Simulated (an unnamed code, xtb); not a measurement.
PBE against PBE0 for CH5NSi2 (SMILES [SiH3]C1=N[SiH2]1), multiplicity 1. Each level is taken at its own relaxed geometries (xtb for GFN2-xTB; the unnamed code for the rest; where no basis is named, def2-TZVP; correlated levels with the program's default frozen cores; DFT functionals carry a dispersion term only where D3 is named).

The structure compared is the lowest at PBE0 among those that both levels reach and that pass the checks made (modes over 15 cm⁻¹, clear bonding, no singlet with degenerate open orbitals and, where defined, T1 under 0.022 for singlets or 0.03 for open shells and <S²> within 0.1 of the pure value). Its geometry at PBE0:

```xyz
9

Si    -1.6206    -0.3728    -0.3421
C      0.1976    -0.2141     0.0889
N      1.0938    -1.0441     0.4664
Si     1.7787     0.6109     0.3387
H     -2.0826    -1.7766    -0.2036
H     -1.7889     0.0995    -1.7390
H     -2.3738     0.5201     0.5735
H      2.0964     1.3052     1.6007
H      2.6993     0.8718    -0.7838
```
Charge 0, spin multiplicity 1.

```json
[
 {"quantity": "Cs saddle (mode on H atoms) above the Cs minimum (kcal/mol)", "GFN2-xTB": "0.7", "PBE": "0.9", "PBE0": "0.9", "MP2": "-", "PBE − PBE0": "+0.1"},
 {"quantity": "shortest C–Si bond (Å)", "GFN2-xTB": "1.849", "PBE": "1.820", "PBE0": "1.801", "MP2": "1.807", "PBE − PBE0": "+0.019"},
 {"quantity": "longest C–Si bond (Å)", "GFN2-xTB": "1.873", "PBE": "1.883", "PBE0": "1.875", "MP2": "1.878", "PBE − PBE0": "+0.008"},
 {"quantity": "mean N–C bond (Å)", "GFN2-xTB": "1.290", "PBE": "1.288", "PBE0": "1.278", "MP2": "1.300", "PBE − PBE0": "+0.010"},
 {"quantity": "mean N–Si bond (Å)", "GFN2-xTB": "1.781", "PBE": "1.826", "PBE0": "1.796", "MP2": "1.812", "PBE − PBE0": "+0.031"},
 {"quantity": "mean Si–H bond (Å)", "GFN2-xTB": "1.456", "PBE": "1.490", "PBE0": "1.481", "MP2": "1.473", "PBE − PBE0": "+0.009"},
 {"quantity": "highest mode (cm⁻¹)", "GFN2-xTB": "2422", "PBE": "2233", "PBE0": "2291", "MP2": "2359", "PBE − PBE0": "-59"},
 {"quantity": "harmonic zero-point energy (kcal/mol)", "GFN2-xTB": "30.62", "PBE": "30.69", "PBE0": "31.88", "MP2": "32.41", "PBE − PBE0": "-1.19"}
]
```

A dash: that level gave no like point that passes the checks.

Energy differences are electronic, without zero-point terms. The ab initio and DFT runs are restricted. MP2 started from a stationary point reached with PBE0/def2-TZVP. Only some starts were tried; other isomers or loose complexes may lie lower. Modes are matched by rank, not by symmetry. 

PBE0 is itself an approximate functional, so these are differences between two approximations. Differences are taken before rounding.
Bonds are judged by distance (1.2 times the sum of covalent radii, 1.32 for bridging hydrogen, 1.5 where pieces are held stiffly; atoms across a flat four-ring of two O, N, S or halogen bridges, and doubly bridged s-block atoms, are not joined).
